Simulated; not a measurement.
Species: Bi+. Configuration: [Xe] 4f14 5d10 6s1.75 6p2.25 (fractional occupations, a model configuration).

All-electron calculation, scalar-relativistic Kohn-Sham, PBEsol, spin-polarised, spherical densities, finite nucleus; open shells are filled with parallel spins first (spin-orbit coupling, left out, can overturn this in heavy ions); Fermi nuclear charge, rms radius 5.5211 fm. Program: a radial shooting solver on a logarithmic mesh with Libxc functionals.

Energy parts (hartree):
total: -21518.2278
kinetic: 24386.0425
electron-nucleus: -53751.6216
Hartree: 8235.9394
exchange-correlation: -388.5881

Orbitals (lengths in bohr, moments of r in powers of bohr; <r^-3> diverges for s and p1/2; r(max) is where P^2 peaks):
| orbital | occ. | eigenvalue (hartree) | <r^4> | <r> | <r^-3> | r(max) |
|---|---|---|---|---|---|---|
| 1s up | 1 | -3329.301 | 3.333e-07 | 0.01580 | - | 0.009666 |
| 1s down | 1 | -3329.300 | 3.333e-07 | 0.01580 | - | 0.009666 |
| 2s up | 1 | -598.5128 | 0.00004785 | 0.06651 | - | 0.05622 |
| 2s down | 1 | -598.5122 | 0.00004785 | 0.06651 | - | 0.05622 |
| 2p up | 3 | -512.3237 | 0.00004000 | 0.06055 | 31020 | 0.04691 |
| 2p down | 3 | -512.3227 | 0.00004000 | 0.06055 | 31020 | 0.04691 |
| 3s up | 1 | -144.7087 | 0.001713 | 0.1717 | - | 0.1585 |
| 3s down | 1 | -144.7078 | 0.001713 | 0.1717 | - | 0.1585 |
| 3p up | 3 | -120.0708 | 0.001921 | 0.1738 | 7228 | 0.1589 |
| 3p down | 3 | -120.0698 | 0.001921 | 0.1738 | 7228 | 0.1589 |
| 3d up | 5 | -95.25109 | 0.001474 | 0.1575 | 871.1 | 0.1294 |
| 3d down | 5 | -95.25025 | 0.001474 | 0.1575 | 871.1 | 0.1294 |
| 4s up | 1 | -33.43928 | 0.03709 | 0.3772 | - | 0.3559 |
| 4s down | 1 | -33.43788 | 0.03709 | 0.3772 | - | 0.3559 |
| 4p up | 3 | -25.36184 | 0.04994 | 0.4027 | 1791 | 0.3760 |
| 4p down | 3 | -25.36030 | 0.04993 | 0.4027 | 1791 | 0.3760 |
| 4d up | 5 | -16.11116 | 0.06658 | 0.4226 | 191.5 | 0.3815 |
| 4d down | 5 | -16.10942 | 0.06656 | 0.4226 | 191.5 | 0.3815 |
| 4f up | 7 | -5.92269 | 0.1041 | 0.4411 | 39.36 | 0.3419 |
| 4f down | 7 | -5.92073 | 0.1040 | 0.4410 | 39.37 | 0.3419 |
| 5s up | 1 | -6.10752 | 0.8572 | 0.8309 | - | 0.7704 |
| 5s down | 1 | -6.10375 | 0.8559 | 0.8308 | - | 0.7705 |
| 5p up | 3 | -3.83528 | 1.522 | 0.9482 | 343.8 | 0.8598 |
| 5p down | 3 | -3.83108 | 1.510 | 0.9473 | 344.1 | 0.8600 |
| 5d up | 5 | -1.31027 | 5.288 | 1.236 | 24.21 | 1.034 |
| 5d down | 5 | -1.29675 | 4.988 | 1.224 | 24.61 | 1.032 |
| 6s up | 1 | -0.84767 | 38.61 | 2.125 | - | 1.864 |
| 6s down | 0.75 | -0.78753 | 37.46 | 2.100 | - | 1.837 |
| 6p up | 2.25 | -0.45513 | 114.0 | 2.751 | 32.47 | 2.362 |
| 6p down | 0 | -0.38564 | 124.1 | 2.782 | 32.71 | 2.340 |
| 7s up | 0 | -0.18433 | 1561 | 5.404 | - | 4.894 |

The highest occupied level is 6p up at -12.385 eV. Summed over all electrons, <r^2> = 60.54 bohr^2, which gives a Langevin (diamagnetic) susceptibility term of -47.9 x 10^-6 cm^3/mol. Spin moment in Bohr magnetons: 2.5. The density falls to 0.001 e/bohr^3 at r = 4.34 bohr. The spin density at the nucleus is 70.83 e/bohr^3 (1s -0.48, 2s 0.34, 3s 0.24, 4s 0.00, 5s 0.59, 6s 70.14). The electron density at the nucleus is 3.209e+06 e/bohr^3 (large components only).

Run time: the calculation behind this took 0.42 s of wall time on one thread (processor not recorded).
